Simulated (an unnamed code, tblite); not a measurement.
Cost and result up the ladder for GaH2(NMe2) (C₂H₈GaN) (12 atoms). The state is a singlet with charge 0. Geometry: r2SCAN-D4/def2-SVP.

Cartesian coordinates in Å:
```
Ga 1.541 0.426 1.030
H 1.331 1.487 2.149
H 2.842 -0.333 0.639
N 0.062 0.017 0.042
C 0.064 -0.945 -1.037
C -1.234 0.621 0.256
H -0.648 -1.774 -0.848
H 1.065 -1.383 -1.169
H -0.233 -0.481 -2.000
H -1.197 1.346 1.084
H -1.590 1.156 -0.648
H -2.004 -0.138 0.503
```

The unnamed code on 4 threads of Arm Neoverse V2 on a shared host; xTB runs through tblite. Times are rough, summed over both states, and most runs start from the orbitals of an earlier one. PBE0-D4/def2-TZVP serves as the yardstick here, not as an exact answer. The other state is a doublet.

The xTB rows come from tblite.

Raw xTB energies of ions are shifted by several eV.

| level | functions | vertical IE (eV) | difference from PBE0-D4/def2-TZVP (eV) |
| --- | --- | --- | --- |
| GFN1-xTB | 37 | 13.17 | 4.96 |
| GFN2-xTB | 29 | 12.88 | 4.68 |
| PBE0-D4/def2-TZVP | 189 | 8.20 | 0.00 |
| r2SCAN-D4/def2-TZVP (with forces) | 189 | 8.14 | -0.06 |
| PBE-D4/def2-TZVP | 189 | 8.24 | 0.04 |

Q: Estimate how long each takes.

A: PBE-D4/def2-TZVP 4.1 s; PBE0-D4/def2-TZVP 5.5 s; r2SCAN-D4/def2-TZVP (with forces) 9.4 s. On shared hardware such times vary by a factor of up to 3.
